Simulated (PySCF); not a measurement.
A species of formula C4H4BBrO has this rotational fingerprint, computed with PBE0-D3(BJ)/def2-SVP geometry optimisation, gas phase (PySCF):

- Rotational constants: A = 3598, B = 1305, C = 957.8 MHz
- Dipole components: |μa| = 1.04 D, |μb| = 1.16 D, |μc| = 0.00 D
- Inertial defect: 0.00 u·Å²
- κ: -0.74

Task: Which structure is it? (One computed conformer of each.)
A. `BC1=CC=C(Br)O1`
B. `Bc1ccoc1Br`

Result: B. It is Bc1ccoc1Br, an asymmetric top, point group Cs. The candidates at the same level (rigid rotor, commonest isotopes):

```csv
SMILES,A (MHz),B (MHz),C (MHz),μa (D),μb (D),μc (D),Δ (u·Å²),point group,rotor
Bc1ccc(Br)o1,6010,947.4,818.4,0.73,2.01,0.00,0.00,Cs,near-prolate asymmetric top
Bc1ccoc1Br,3598,1305,957.8,1.04,1.16,0.00,0.00,Cs,asymmetric top
```

`Bc1ccc(Br)o1` has A 67 % too high. In the right answer the mirror of this Cs structure is the ab plane, so μc vanishes by symmetry. No structure here is proved a minimum.

Of two timed runs behind this (PBE0-D3(BJ)/def2-SVP geometry optimisation; inputs of 11 atoms), the shorter needed 79 s of wall time and the longer 97 s, on one thread of Arm Neoverse V1 or Intel Xeon Platinum 8175M. The hosts were shared with other jobs, which can slow a run.
